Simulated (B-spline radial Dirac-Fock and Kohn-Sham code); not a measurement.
# Magnetic form factor of the 4f shell of Np³⁹⁺

System: Np³⁹⁺ in the configuration [Kr] 4d10 4f8.

These are calculated numbers from a B-spline atomic structure program; the model is configuration-average Dirac-Fock orbitals. ⟨j_K⟩ is the integral of the 4f radial density with the spherical Bessel function j_K(4πsr), s = sin θ/λ.

Hund's rules give S = 3, L = 3, J = 6 for 4f8, so g = 1.500, and the dipole approximation is F = ⟨j0⟩ + C₂⟨j2⟩ with C₂ = (2 − g)/g = 0.333.

```
s (Å⁻¹)    ⟨j0⟩    ⟨j2⟩    ⟨j4⟩    ⟨j6⟩  F (dipole)
      0  1.0000  0.0000  0.0000  0.0000      1.0000
   0.09  0.9934  0.0026  0.0000  0.0000      0.9943
   0.11  0.9901  0.0039  0.0000  0.0000      0.9914
   0.14  0.9841  0.0064  0.0000  0.0000      0.9862
   0.16  0.9792  0.0083  0.0000  0.0000      0.9820
    0.2  0.9677  0.0128  0.0001  0.0000      0.9720
   0.24  0.9539  0.0183  0.0001  0.0000      0.9599
   0.29  0.9333  0.0263  0.0003  0.0000      0.9421
   0.35  0.9043  0.0375  0.0006  0.0000      0.9168
   0.43  0.8590  0.0546  0.0013  0.0000      0.8772
   0.52  0.8005  0.0762  0.0026  0.0001      0.8259
   0.62  0.7283  0.1017  0.0050  0.0002      0.7622
   0.75  0.6276  0.1350  0.0098  0.0004      0.6726
   0.91  0.5012  0.1724  0.0185  0.0013      0.5586
   1.11  0.3522  0.2077  0.0337  0.0034      0.4214
   1.34  0.2081  0.2279  0.0549  0.0080      0.2840
```

Radial moments of the shell: ⟨r²⟩ = 0.1112, ⟨r⁴⟩ = 0.01998, ⟨r⁶⟩ = 0.005313 in powers of bohr.
